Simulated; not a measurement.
**Relative stability**

The two ends of one reaction step of CH₇BO₃, singlet (PBE0-D4/def2-TZVP).

A:

B1  (0.141, -1.385, 0.484)
O2  (1.481, -1.298, 0.228)
O3  (-0.359, -0.929, 1.670)
O4  (-0.696, -1.931, -0.447)
H5  (0.764, 1.428, -0.642)
C6  (-0.198, 1.940, -0.677)
H7  (1.708, -1.653, -0.634)
H8  (0.325, -0.564, 2.235)
H9  (-1.610, -1.936, -0.154)
H10  (-0.044, 3.012, -0.555)
H11  (-0.677, 1.748, -1.636)
H12  (-0.834, 1.570, 0.128)
(Å)

B:

B1  (-0.724, -0.221, 0.583)
O2  (2.450, -0.544, -1.227)
O3  (-1.644, -0.517, 1.550)
O4  (-0.033, -1.286, 0.062)
H5  (2.264, -0.598, -2.166)
C6  (-0.442, 1.216, 0.028)
H7  (1.664, -0.908, -0.796)
H8  (-2.101, 0.253, 1.891)
H9  (-0.290, -2.120, 0.468)
H10  (0.583, 1.307, -0.338)
H11  (-1.105, 1.417, -0.821)
H12  (-0.621, 2.001, 0.766)
(Å)

Computed with an electronic-structure code (basis: def2-TZVPP); correlated methods freeze the cores. B3LYP uses VWN-RPA correlation.

Question: Which structure is lower at CCSD(T), and by how much? (An estimate is asked for; the value comes from the calculation.)

Answer: The calculation gives: A, by 1.109 eV (electronic energy, against the other). By their contacts, A is a complex of BH₃O₃ ([OH][B]([OH])[OH]) + CH₄ and B is a complex of CH₅BO₂ ([CH3][B]([OH])[OH]) + H₂O.

All methods give the same order:

```csv
method,E(B) − E(A) (eV)
SPW92,0.973
PBE-D4,1.025
BLYP-D4,1.094
r2SCAN-D4,1.134
B97M-V,1.151
PBE0-D4,1.068
B3LYP-D4,1.125
r2SCAN0-D4,1.144
BHLYP-D4,1.180
CAM-B3LYP-D4,1.135
wB97X-V,1.101
wB97M-V,1.102
B2PLYP,1.133
PBE-QIDH,1.103
RPA on PBE,1.107
HF,1.326
MP2,1.102
CCSD,1.134
CCSD(T),1.109
```

The T1 diagnostic stays at or below 0.012.

Labels in which every atom is bracketed show which atoms are joined, not bond orders.

For scale, one of the runs: CCSD(T)/def2-TZVPP, 253 basis functions, launched by `dft run in.yaml --threads 8 --pin off --events-out ev --progress --plain --max-ram 19148MiB`. Time: 28 s of wall clock on 8 CPU threads of an AMD EPYC 9R45; the host was shared. Peak host memory: 6.1 GiB.
